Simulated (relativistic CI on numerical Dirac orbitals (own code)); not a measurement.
# One change at a time: Bh XIV

Base calculation: Dirac-Coulomb-Breit CI, KLI orbitals optimised for each configuration, model QED (radiative potential, 1s self-energy scaled to tabulated hydrogen-like ionisation energies), unscaled Slater integrals.

Configuration list (outside the closed core [Xe] 4f14 5d10): 5f8 6s2 6p6, 5f9 6s2 6p5, 5f9 6s 6p6, 5f7 6s2 6p6 7s, 5f9 6p6 7s. Levels of other configurations are missing.

Variants: (1) P86 correlation estimate. Shifts of the energy above 5f9 6s2 6p5 7I_9, in cm⁻¹, for the lowest level and the first level of each name with at least 55 % of one term (blank where a level changes its place among those of its configuration and J or its character, or is not in the variant):

```csv
Level,Base,Δ(1)
5f9 6s2 6p5 7I_9,0.0,0.0
5f9 6s2 6p5 7I_8,29702.7,+0.1
5f9 6s2 6p5 5M_11,48759.5,+0.1
5f9 6s2 6p5 5N_12,60926.5,0.0
```

At this charge energies of transitions that change n are usually good to better than 1 %, and those within a shell (Δn = 0) to a few per cent. Terms inside the open d or f shell come out 10 to 20 % too wide with unscaled integrals. Levels and lines within the n = 5 or 6 shells can be off by up to 10 % or somewhat more, and those that change n by about 2 %, since core polarisation is missing. The computed lowest level isn't the tabulated ground level, which NIST ASD gives as 5f8 7F6.

Ionisation energy from the two ground configurations alone: base 281.185 eV; P86 correlation estimate 283.139 eV. The NIST ASD value (theoretical) is 281 eV.

LS names give the leading component of a level, which can be under half, so a name can repeat, a term be missing and a line seem to break the LS rules.

Timing: two timed runs behind this took 1.3 s of wall time each, on one thread (processor not recorded).
